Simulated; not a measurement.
Reactions of CH₆ClNOSi (`C[Si](N)(O)Cl`).

Calculated with an electronic-structure code (gas phase, PBE0-D4/def2-TZVP geometries, no zero-point term in ΔE). CBS: MP2 limit from def2 TZ/QZ plus the TZ coupled-cluster correction, frozen cores. This one scheme is used for every species. DFT in def2-TZVPP. Open shells (•) are unrestricted, without spin–orbit coupling. For Br outer-core shells are correlated without core-valence functions, which leaves a few kJ/mol of doubt a bond. Scalar relativity is left out up to krypton. Each species was taken in one conformer, which may not be the lowest.

```tsv
reaction	HF/CBS(def2) (kJ/mol)	ωB97X-V (kJ/mol)	MP2/CBS(def2) (kJ/mol)	PBE-D4 (kJ/mol)	CCSD(T)/CBS(def2) (kJ/mol)
`C[Si](N)(O)Cl` + CH₄ → `C[Si](C)(N)O` + HCl	131	122	126	120	120
`C[Si](N)(O)Cl` + H₂ → `C[SiH](N)Cl` + H₂O	86	93	97	88	91
`C[Si](N)(O)Cl` + H₂ → `C[SiH](O)Cl` + NH₃	38	51	59	50	52
`C[Si](N)(O)Cl` + HBr → `N[Si](O)(Cl)Br` + CH₄	-93	-89	-99	-89	-91
`C[Si](N)(O)Cl` → `[OH]`• + `C[Si](N)Cl`•	433	567	608	550	576
`C[Si](N)(O)Cl` + H–F → `C[Si](N)(F)Cl` + H₂O	-49	-43	-39	-40	-41
`C[Si](N)(O)Cl` → `N[Si]Cl` + CH₃OH	337	351	371	325	349
`C[Si](N)(O)Cl` + H₂S → `C[Si](N)(S)Cl` + H₂O	68	48	38	35	43
`C[Si](N)(O)Cl` + CH₃OH → `CO[Si](C)(N)Cl` + H₂O	3	-3	-7	-1	-6
`C[Si](N)(O)Cl` → `[CH3]`• + `N[Si](O)Cl`•	304	419	429	395	417
```

Largest T1 diagnostic: 0.013, for `N[Si](O)Cl`•.

Wall times of runs on species here: PBE0-D4/def2-TZVP relaxation (22 runs), 0.15 to 48 s each. They ran on 2 to 4 threads of various AMD EPYC and Arm Neoverse processors (where recorded), plus one NVIDIA H100 GPU for 4 of the runs. Some shared hosts and GPUs; development build.
